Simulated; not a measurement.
The multiplicity was assumed; other spin states weren't computed. def2 core potentials replace the inner electrons of Zr.

Species: Zr@Si16 (charge 0, multiplicity 1).

All values below come from PBE-D3(BJ)/def2-SVP. No frequencies were computed at this level.

Input:
```yaml
crystal:
  periodic: [false, false, false]
  atoms:
    - { symbol: Zr, position_ang: [0.021, -0.0255, 0.003] }
    - { symbol: Si, position_ang: [-2.3269, 0.7269, 1.3393] }
    - { symbol: Si, position_ang: [0.8673, 2.5124, -0.7961] }
    - { symbol: Si, position_ang: [0.8776, -1.0495, -2.4358] }
    - { symbol: Si, position_ang: [-1.5233, -1.4166, -1.8629] }
    - { symbol: Si, position_ang: [-1.3137, 2.4546, -0.1036] }
    - { symbol: Si, position_ang: [2.2187, 0.5942, -1.5806] }
    - { symbol: Si, position_ang: [-2.4772, 0.5452, -1.1112] }
    - { symbol: Si, position_ang: [-2.1082, -1.7006, 0.6337] }
    - { symbol: Si, position_ang: [0.1844, -2.2844, 1.5856] }
    - { symbol: Si, position_ang: [-0.4477, 1.1511, -2.4831] }
    - { symbol: Si, position_ang: [2.3819, -1.4421, -0.0478] }
    - { symbol: Si, position_ang: [0.2092, -2.6722, -0.7013] }
    - { symbol: Si, position_ang: [0.1546, 1.9978, 1.9343] }
    - { symbol: Si, position_ang: [2.3334, 1.2773, 0.7778] }
    - { symbol: Si, position_ang: [1.677, -0.4039, 2.1838] }
    - { symbol: Si, position_ang: [-0.7281, -0.2646, 2.6648] }
basis:
  gaussian: { orbitals: def2-svp }
hamiltonian:
  xc: pbe
  dispersion: d3bj
relax:
  max_steps: 150
  f_tol: 0.02
scf:
  lower_state_search: light
```

Output:

```
Functional definition: PBE
3414 factors; their error is unknown
mean field evaluation 1: about -127172.2186 eV, gradient 1.5e2 eV
mean field evaluation 2: about -126309.6513 eV, gradient 5.4e2 eV
mean field evaluation 4: about -127218.6384 eV, gradient 4.5e1 eV
mean field evaluation 8: about -127224.4038 eV, gradient 7.4e0 eV
mean field evaluation 16: about -127224.5818 eV, gradient 3.2e-2 eV
mean field -127224.14687657 eV, -4675.4011620899 hartree, gradient 4.1e-5 eV, S^2 0.000000; 0 other end points of the search recorded, 0 dependent functions left out
reference -127224.14692834 eV, -4675.4011639926 hartree; 118, 118 occupied and 201, 201 virtual orbitals, 3414 factors
relax step   1: F+E_penalty+E_count = -127226.55620940 eV  Δ(F+E_penalty+E_count) = +0.000e0 eV  max|allowed force component| = 1.177e0 eV/Å  Δτ_max = 0.0000 Å  (46 SCF iters, accepted)
these checks for a lower state are left out or cut short: starts, cluster_reference, orbital_swaps, neighbouring_geometries, increment
3414 factors; their error is unknown
mean field evaluation 32: about -127224.4918 eV, gradient 2.7e1 eV
mean field -127224.68291564 eV, -4675.4208611624 hartree, gradient 1.5e-5 eV, S^2 0.000000; 0 other end points of the search recorded, 0 dependent functions left out
reference -127224.68296749 eV, -4675.4208630679 hartree; 118, 118 occupied and 201, 201 virtual orbitals, 3414 factors
relax step   2: F+E_penalty+E_count = -127227.06097083 eV  Δ(F+E_penalty+E_count) = -5.048e-1 eV  max|allowed force component| = 1.170e0 eV/Å  Δτ_max = 0.1105 Å  (44 SCF iters, accepted)
these checks for a lower state are left out or cut short: starts, cluster_reference, orbital_swaps, neighbouring_geometries, increment
3414 factors; their error is unknown
mean field -127224.69232074 eV, -4675.4212067936 hartree, gradient 2.6e-5 eV, S^2 0.000000; 0 other end points of the search recorded, 0 dependent functions left out
reference -127224.69237358 eV, -4675.4212087353 hartree; 118, 118 occupied and 201, 201 virtual orbitals, 3414 factors
relax step   3: F+E_penalty+E_count = -127227.01307941 eV  Δ(F+E_penalty+E_count) = +4.789e-2 eV  max|allowed force component| = 5.654e-1 eV/Å  Δτ_max = 0.2000 Å  (44 SCF iters, rejected (line search))
these checks for a lower state are left out or cut short: starts, cluster_reference, orbital_swaps, neighbouring_geometries, increment
3414 factors; their error is unknown
mean field -127224.81076736 eV, -4675.4255596264 hartree, gradient 2.7e-5 eV, S^2 0.000000; 0 other end points of the search recorded, 0 dependent functions left out
reference -127224.81081947 eV, -4675.4255615415 hartree; 118, 118 occupied and 201, 201 virtual orbitals, 3414 factors
relax step   4: F+E_penalty+E_count = -127227.16930682 eV  Δ(F+E_penalty+E_count) = -1.083e-1 eV  max|allowed force component| = 6.533e-2 eV/Å  Δτ_max = 0.0547 Å  (38 SCF iters, accepted)
these checks for a lower state are left out or cut short: starts, cluster_reference, orbital_swaps, neighbouring_geometries, increment
3414 factors; their error is unknown
mean field -127224.82203985 eV, -4675.4259738829 hartree, gradient 2.0e-5 eV, S^2 0.000000; 0 other end points of the search recorded, 0 dependent functions left out
reference -127224.82209204 eV, -4675.4259758008 hartree; 118, 118 occupied and 201, 201 virtual orbitals, 3414 factors
relax step   5: F+E_penalty+E_count = -127227.17825089 eV  Δ(F+E_penalty+E_count) = -8.944e-3 eV  max|allowed force component| = 3.697e-2 eV/Å  Δτ_max = 0.1000 Å  (45 SCF iters, accepted)
these checks for a lower state are left out or cut short: starts, cluster_reference, orbital_swaps, neighbouring_geometries, increment
3414 factors; their error is unknown
mean field evaluation 64: about -127225.2580 eV, gradient 1.5e-2 eV
mean field -127224.82402451 eV, -4675.4260468178 hartree, gradient 2.4e-5 eV, S^2 0.000000; 0 other end points of the search recorded, 0 dependent functions left out
reference -127224.82407673 eV, -4675.4260487368 hartree; 118, 118 occupied and 201, 201 virtual orbitals, 3414 factors
relax step   6: F+E_penalty+E_count = -127227.17960954 eV  Δ(F+E_penalty+E_count) = -1.359e-3 eV  max|allowed force component| = 2.886e-2 eV/Å  Δτ_max = 0.0215 Å  (39 SCF iters, accepted)
these checks for a lower state are left out or cut short: starts, cluster_reference, orbital_swaps, neighbouring_geometries, increment
3414 factors; their error is unknown
mean field -127224.84126318 eV, -4675.4266803271 hartree, gradient 2.3e-5 eV, S^2 0.000000; 0 other end points of the search recorded, 0 dependent functions left out
reference -127224.84131552 eV, -4675.4266822506 hartree; 118, 118 occupied and 201, 201 virtual orbitals, 3414 factors
relax step   7: F+E_penalty+E_count = -127227.18969236 eV  Δ(F+E_penalty+E_count) = -1.008e-2 eV  max|allowed force component| = 1.796e-1 eV/Å  Δτ_max = 0.2000 Å  (44 SCF iters, accepted)
these checks for a lower state are left out or cut short: starts, cluster_reference, orbital_swaps, neighbouring_geometries, increment
3414 factors; their error is unknown
mean field -127224.84405424 eV, -4675.4267828968 hartree, gradient 1.6e-5 eV, S^2 0.000000; 0 other end points of the search recorded, 0 dependent functions left out
reference -127224.84410652 eV, -4675.4267848179 hartree; 118, 118 occupied and 201, 201 virtual orbitals, 3414 factors
relax step   8: F+E_penalty+E_count = -127227.19707417 eV  Δ(F+E_penalty+E_count) = -7.382e-3 eV  max|allowed force component| = 6.952e-2 eV/Å  Δτ_max = 0.0272 Å  (39 SCF iters, accepted)
these checks for a lower state are left out or cut short: starts, cluster_reference, orbital_swaps, neighbouring_geometries, increment
3414 factors; their error is unknown
mean field -127224.87870519 eV, -4675.4280562957 hartree, gradient 2.6e-5 eV, S^2 0.000000; 0 other end points of the search recorded, 0 dependent functions left out
reference -127224.87875743 eV, -4675.4280582155 hartree; 118, 118 occupied and 201, 201 virtual orbitals, 3414 factors
relax step   9: F+E_penalty+E_count = -127227.23384262 eV  Δ(F+E_penalty+E_count) = -3.677e-2 eV  max|allowed force component| = 8.725e-2 eV/Å  Δτ_max = 0.2000 Å  (43 SCF iters, accepted)
these checks for a lower state are left out or cut short: starts, cluster_reference, orbital_swaps, neighbouring_geometries, increment
3414 factors; their error is unknown
mean field evaluation 96: about -127224.8835 eV, gradient 2.7e-3 eV
mean field -127224.88346113 eV, -4675.4282310734 hartree, gradient 1.5e-5 eV, S^2 0.000000; 0 other end points of the search recorded, 0 dependent functions left out
reference -127224.88351341 eV, -4675.4282329946 hartree; 118, 118 occupied and 201, 201 virtual orbitals, 3414 factors
relax step  10: F+E_penalty+E_count = -127227.23645654 eV  Δ(F+E_penalty+E_count) = -2.614e-3 eV  max|allowed force component| = 5.965e-2 eV/Å  Δτ_max = 0.0867 Å  (40 SCF iters, accepted)
these checks for a lower state are left out or cut short: starts, cluster_reference, orbital_swaps, neighbouring_geometries, increment
3414 factors; their error is unknown
mean field -127224.88508773 eV, -4675.4282908498 hartree, gradient 2.0e-5 eV, S^2 0.000000; 0 other end points of the search recorded, 0 dependent functions left out
reference -127224.88514001 eV, -4675.4282927710 hartree; 118, 118 occupied and 201, 201 virtual orbitals, 3414 factors
relax step  11: F+E_penalty+E_count = -127227.23925920 eV  Δ(F+E_penalty+E_count) = -2.803e-3 eV  max|allowed force component| = 2.075e-2 eV/Å  Δτ_max = 0.0314 Å  (39 SCF iters, accepted)
these checks for a lower state are left out or cut short: starts, cluster_reference, orbital_swaps, neighbouring_geometries, increment
3414 factors; their error is unknown
mean field -127224.88537748 eV, -4675.4283014977 hartree, gradient 1.8e-5 eV, S^2 0.000000; 0 other end points of the search recorded, 0 dependent functions left out
reference -127224.88542975 eV, -4675.4283034185 hartree; 118, 118 occupied and 201, 201 virtual orbitals, 3414 factors
relax step  12: F+E_penalty+E_count = -127227.23974549 eV  Δ(F+E_penalty+E_count) = -4.863e-4 eV  max|allowed force component| = 8.587e-3 eV/Å  Δτ_max = 0.0117 Å  (40 SCF iters, accepted)
3414 factors; their error is unknown
mean field evaluation 128: about -127224.8853 eV, gradient 1.6e-1 eV
mean field -127224.88537748 eV, -4675.4283014977 hartree, gradient 1.8e-5 eV, S^2 0.000000; 1 other end points of the search recorded, 0 dependent functions left out
reference -127224.88542974 eV, -4675.4283034185 hartree; 118, 118 occupied and 201, 201 virtual orbitals, 3414 factors
Total energy: -127227.23979776 eV, -4675.5148248472 hartree
Atom 0 at    -0.028676     0.017416     0.000746 Å, force     0.006869    -0.004007    -0.003872 eV/Å
Atom 1 at    -2.662856     0.438160     1.054720 Å, force     0.001034    -0.006959     0.006139 eV/Å
Atom 2 at     0.750925     2.557007    -0.749237 Å, force    -0.002588    -0.002075    -0.001513 eV/Å
Atom 3 at     0.848330    -1.294582    -2.471193 Å, force    -0.004496    -0.000685    -0.002207 eV/Å
Atom 4 at    -1.609312    -1.302653    -1.837297 Å, force     0.000955     0.001994    -0.001925 eV/Å
Atom 5 at    -1.435088     2.483542     0.408804 Å, force     0.002311     0.002297    -0.001726 eV/Å
Atom 6 at     2.161257     0.644730    -1.711845 Å, force     0.001606    -0.002618     0.000407 eV/Å
Atom 7 at    -2.370423     0.999327    -1.334992 Å, force    -0.000233     0.002217     0.006278 eV/Å
Atom 8 at    -1.912759    -1.888276     0.665822 Å, force    -0.000591     0.003763    -0.004987 eV/Å
Atom 9 at     0.330633    -2.289038     1.778563 Å, force     0.000057    -0.001410    -0.001932 eV/Å
Atom 10 at    -0.226630     1.001185    -2.571727 Å, force    -0.000722    -0.002521    -0.000319 eV/Å
Atom 11 at     2.276464    -1.381269    -0.051067 Å, force    -0.006149     0.005736     0.008587 eV/Å
Atom 12 at     0.120777    -2.758015    -0.629208 Å, force     0.001920     0.000131    -0.003699 eV/Å
Atom 13 at     0.425108     1.924995     1.944903 Å, force    -0.001840    -0.000626    -0.001784 eV/Å
Atom 14 at     2.511099     1.349664     0.620834 Å, force    -0.000311    -0.001066    -0.000335 eV/Å
Atom 15 at     1.679960    -0.288589     2.258597 Å, force     0.004117     0.002629     0.006178 eV/Å
Atom 16 at    -0.858809    -0.213503     2.623478 Å, force    -0.001938     0.003200    -0.003291 eV/Å
Dipole moment:     0.012368    -0.007601    -0.000501 e Å
```

Cost: around 10 core-minutes (rough).
